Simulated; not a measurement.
Reaction (formal exchange of groups at the Si–N bond): `C[SiH](N)[GeH3]` + CH₄ → `C[SiH](C)[GeH3]` + NH₃

Isolated molecules relaxed with PBE0-D4/def2-TZVP; ΔE leaves out vibrations. CCSD(T)/CBS adds triple-zeta CCSD(T) − MP2 to the extrapolated MP2 energy (def2 sets, frozen cores). This one scheme is used for every species. DFT in def2-TZVPP. B3LYP here is the variant with VWN-RPA as its local correlation; programs differ in this. For Ge outer-core shells are correlated without core-valence functions, which leaves a few kJ/mol of doubt a bond. Scalar relativity is left out up to krypton. One conformer a species, not always the lowest.

```tsv
level	ΔE (kJ/mol)	difference from CCSD(T)/CBS
PBE-D4	46.4	-2.8
r2SCAN-D4	51.9	2.7
PBE0-D4	47.1	-2.1
PBE0	47.9	-1.3
B3LYP	55.0	5.8
CCSD(T)/def2-TZVPP	48.7	-0.5
HF/def2-QZVPP	59.8	10.6
MP2/def2-QZVPP	50.5	1.3
HF/CBS(def2)	59.9	10.7
MP2/CBS(def2)	50.6	1.4
CCSD(T)/CBS	49.2	0
```

Largest T1 diagnostic among the species: 0.011.

In def2-TZVPP, CCSD(T) changes the Hartree–Fock value by −10.7 kJ/mol (the triples alone add −1.0 kJ/mol) and MP2 changes it by −9.3 kJ/mol.

CCSD(T)/CBS has its own doubt, a few kJ/mol and more with outer-core shells, so smaller differences from it don't rank the levels.

Wall-clock times of runs on species here: MP2/def2-QZVPP single point (2 runs), 6.5 to 26 s each. They ran on 2 to 4 threads of AMD EPYC 7B13 or AMD EPYC 7R13, plus one NVIDIA H100 GPU for one of the runs. Shared hosts and GPUs; development build.
